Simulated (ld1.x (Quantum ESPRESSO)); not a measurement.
americium (Am): excitation energies, all-electron against PAW

```json
{"Element": "americium (Am)", "Generator": "ld1.x (Quantum ESPRESSO) 7.5", "Type": "PAW", "Functional": "LDA (PZ)", "Relativity": "scalar-relativistic", "Frozen core": "[Xe] 4f14 5d10", "Valence charge": "17", "Reference configuration": "5f7 6s2 6p6 6d0 7s2 7p0", "Partial waves": "6s (bound): rcut 1.75, rcutus 2.20 bohr; 7s (bound): rcut 1.75, rcutus 2.20 bohr; 6p (bound): rcut 2.30, rcutus 3.15 bohr; 7p (bound, empty): rcut 2.30, rcutus 3.15 bohr; 6d (bound, empty): rcut 2.60, rcutus 3.00 bohr; 6d channel at 2.75 Ry: rcut 2.60, rcutus 3.00 bohr; 5f (bound): rcut 1.05, rcutus 1.15 bohr; 5f channel at 0.15 Ry: rcut 1.05, rcutus 1.15 bohr", "Local potential": "all-electron potential smoothed inside 1.10 bohr (lloc = -1)", "Core correction": "a·sin(br)/r model core, default radius (core density twice the valence density)", "Augmentation charge": "PSQ, radius 0.95 bohr"}
```

Energies are relative to the spin-unpolarised reference configuration 5f7 6s2 6p6 6d0 7s2 7p0; without spin polarisation the order of configurations can differ from experiment. Not all tests gave a result: test run stopped at test 8 of 9 (negative rho).

Its overlap operator is not positive definite in a basis up to 400 Ry (lowest eigenvalue p -0.95), so the file is unfit for use: the generalised eigenproblem breaks down once the basis is large enough, and its test numbers describe a broken file.

```tsv
valence configuration	charge	ΔE all-electron (eV)	error AE − PS (meV)
5f7 6s2 6p6 6d0 7s1 7p0	+1	6.646	-6.2
5f7 6s2 6p6 6d0 7s0 7p0	+2	18.786	-18
5f6 6s2 6p6 6d0 7s0 7p0	+3	41.720	-212
5f8 6s2 6p6 6d0 7s0 7p0	+1	8.296	-113
5f7 6s2 6p5 6d0 7s2 7p0	+1	27.684	-82
5f6 6s2 6p6 6d1 7s1 7p0	+1	9.883	-61
5f7 6s2 6p6 6d0 7s1 7p1	0	3.193	-4.1
```

Levels in the configuration 5f7 6s2 6p6 6d0 7s1 7p1:

| level | all-electron (eV) | pseudo (eV) |
| --- | --- | --- |
| 5f | -4.282 | -4.301 |
| 6s | -52.710 | -52.730 |
| 6p | -24.658 | -24.676 |
| 7s | -5.092 | -5.096 |
| 7p | -1.749 | -1.750 |

Note: ghost state, extra bound levels that the all-electron valence spectrum of the same l lacks: s at -79.6 eV (p not tested). A true bound ghost makes a file unfit for plane-wave use.

Run time: the calculation behind this needed 5.8 s (wall time) on one thread (processor not recorded).
